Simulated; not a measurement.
A geometry relaxed with B3LYP-D3(BJ)/def2-SVP, charge 0, multiplicity 1:

```xyz
28

H     -2.2224     1.3773    -1.1818
H     -1.7700    -2.8314    -1.3601
H      2.8955    -1.4598     1.5758
C     -2.6104    -1.0531     0.4949
C     -1.6523     2.2107    -0.7423
H     -0.2353     3.3757     1.2438
H     -0.0466    -2.7176    -0.9229
C     -1.0689    -2.5976    -0.5315
Al     0.0002    -0.0002    -0.0001
H     -2.3297     2.7450    -0.0431
H     -1.4194     2.9214    -1.5631
H      2.7273    -2.3507     0.0435
H      1.3493    -2.2465     1.1700
H     -3.3848    -1.1932    -0.2887
H      3.3866    -0.2453    -1.2116
H     -2.7258    -0.0333     0.8943
N      1.7259    -0.4686     0.1001
C      0.3367     2.7959     0.4892
N     -0.4546     1.7299    -0.0872
H      0.6830     3.5242    -0.2744
H      2.4146     1.2249    -0.9513
N     -1.2711    -1.2616    -0.0129
C      2.8036     0.3217    -0.4557
H     -1.2223    -3.3783     0.2433
C      2.1912    -1.6776     0.7455
H      3.5267     0.6527     0.3194
H      1.2307     2.3951     0.9921
H     -2.8578    -1.7596     1.3149
```

Write the SMILES of this molecule.

`C[N](C)[Al]([N](C)C)[N](C)C`
